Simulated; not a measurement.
Reactions of CH$_{5}$NSeSi, SMILES `N[SiH2]C=[Se]`.

Computed with an electronic-structure code on PBE0-D4/def2-TZVP structures; ΔE is electronic, products minus reactants. CCSD(T)/CBS is the MP2 limit (def2-TZVPP, def2-QZVPP) plus CCSD(T) − MP2 in def2-TZVPP, frozen cores. This one scheme is used for every species. def2 core potentials past Kr. For Ge, Se, Te outer-core shells are correlated without core-valence functions, which leaves a few kJ/mol of doubt a bond. Scalar relativity is left out up to krypton. One conformer a species, not always the lowest.

Problem. Order these by ΔE at CCSD(T)/CBS, lowest first. (Estimate.)
A. `N[SiH2]C=[Se]` + `C[SiH2]F` → `C[SiH](F)[SiH2]N` + `C=[Se]`
B. `N[SiH2]C=[Se]` + H₂ → `N[SiH3]` + `C=[Se]`
C. `N[SiH2]C=[Se]` + H₂Te → `[Se]=C[TeH]` + `N[SiH3]`
D. `N[SiH2]C=[Se]` + `N[SiH](N)F` → `N[SiH2]N[SiH](N)F` + `C=[Se]`
E. `N[SiH2]C=[Se]` + `N[SiH](O)Cl` → `N[SiH2]O[SiH](N)Cl` + `C=[Se]`
F. `N[SiH2]C=[Se]` + `[CH3][GeH3]` → `N[SiH2][CH2][GeH3]` + `C=[Se]`

Solution. E (-27.8 kcal/mol), D (-14.9 kcal/mol), B (-1.3 kcal/mol), F (+1.1 kcal/mol), C (+4.1 kcal/mol), A (+6.9 kcal/mol).

Largest T1 diagnostic: 0.015, for `[Se]=C[TeH]`.

Wall times of runs on species here: PBE0-D4/def2-TZVP vibrational analysis (10 runs), 0.15 s to 3.1 min each. They ran on 2 to 4 threads of various AMD EPYC and Arm Neoverse processors (where recorded). Some shared hosts; development build.
